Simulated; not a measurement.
Cost and result up the ladder for Ir2(CO)8 bridged (Ir2C8O8) (18 atoms). The state is a singlet with charge 0. Geometry: PBE-D4/def2-SVP.

```xyz
18

C    -0.3869    2.7273    0.4698
C    -0.8252    0.8088    2.5443
C     2.1327    1.2688    1.6238
C     0.9544    0.7004   -1.0529
C    -1.8873   -2.0371   -0.3117
C     0.8476   -2.1734   -1.8311
C    -1.4495   -0.1183   -2.3859
C     0.5315   -1.1515    0.9496
Ir    0.3379    0.9714    0.9698
Ir   -0.3824   -0.9580   -0.9666
O    -0.7755    3.7794    0.1928
O    -1.4738    0.7239    3.4966
O     3.1779    1.5023    2.0601
O     1.6171    1.2594   -1.8564
O    -2.7544   -2.7082    0.0525
O     1.5235   -2.9291   -2.3873
O    -2.0572    0.3480   -3.2509
O     0.8695   -2.0143    1.6835
```

The program on 2 threads of AMD EPYC 7R13 on a shared host and a share (18 GiB) of an NVIDIA H100 80GB HBM3. Times are rough, and most runs start from the orbitals of an earlier one. PBE0-D4/def2-TZVP serves as the yardstick here, not as an exact answer. Differences are given only for rows in sets of like size (and for xTB, whose basis is part of the method), since another set adds its own error. Binding counts from free atoms at the same level (C triplet, Ir quartet, O triplet; other spins of the atoms weren't run), without zero-point energy or a counterpoise term.

In the def2 sets Ir takes a core potential; there is no spin–orbit coupling. Correlated methods freeze 16 core orbitals; core or outer-core shells of Ir are correlated, in sets that lack core-valence functions. The rows differ in basis, and correlated rows in double-zeta sets carry the largest basis error. Single mean-field runs in def2-TZVP are fitted with def2-universal-jkfit. No other spin state of charge 0 was run. Another isomer (singlet) lies 0.24 eV lower at PBE0-D4/def2-TZVP; other spin states weren't run for this one.

Correlated methods converge slowly with the basis, most of all in double-zeta sets.

| level | functions | wall time | binding energy per atom (eV) | difference from PBE0-D4/def2-TZVP (eV) | remarks |
| --- | --- | --- | --- | --- | --- |
| PBE0-D4/def2-SVP | 288 | 2.7 s | 5.99 | – | – |
| PBE-D4/def2-SVP | 288 | 3.6 s | 6.42 | – | – |
| PBE0-D4/def2-TZVP | 576 | 3.8 s | 5.95 | 0.00 | – |
| BHLYP-D4/def2-TZVP | 576 | 3.8 s | 5.36 | -0.60 | – |
| PBE-D4/def2-TZVP (with forces) | 576 | 4.3 s | 6.36 | 0.40 | – |
| MP2/def2-TZVP | 576 | 4.4 s | 6.36 | 0.40 | test for broken spin undecided |
| r2SCAN-D4/def2-TZVP | 576 | 4.6 s | 6.02 | 0.07 | – |
| CCSD(T)/def2-SVP | 288 | 32 s | 5.64 | – | test for broken spin undecided |
